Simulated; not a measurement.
Problem. Coherent X-ray form factor from a spherical all-electron density. Calculated with a radial shooting solver on a logarithmic mesh with Libxc functionals: non-relativistic Kohn-Sham, r2SCAN, spin-polarised, spherical densities, point nucleus; meta-GGA in the generalised Kohn-Sham scheme.

sin(theta)/lambda (1/angstrom)  f0 (electrons)
0.05                                   103.020
0.1                                    100.264
0.15                                    96.199
0.2                                     91.390
0.25                                    86.335
0.3                                     81.376
0.4                                     72.382
0.5                                     64.800
0.6                                     58.396
0.8                                     48.228
1                                       40.862
1.25                                    34.441
1.5                                     29.595
2                                       21.612

The species is in the configuration that NIST lists as its ground one. Which atom or ion scatters so?

Solution. The bohrium ion Bh3+, [Rn] 5f14 6d4. Extrapolating in s^2 from the first two rows gives f0(0) = 103.9, near the electron count 104; among species with that count, the fall with angle is slower the higher Z, and the table is that of Z = 107; from so few rows the species is fixed only to a neighbour or two.

Cost: the calculation behind this took 0.37 s (wall time) on one thread (processor not recorded).
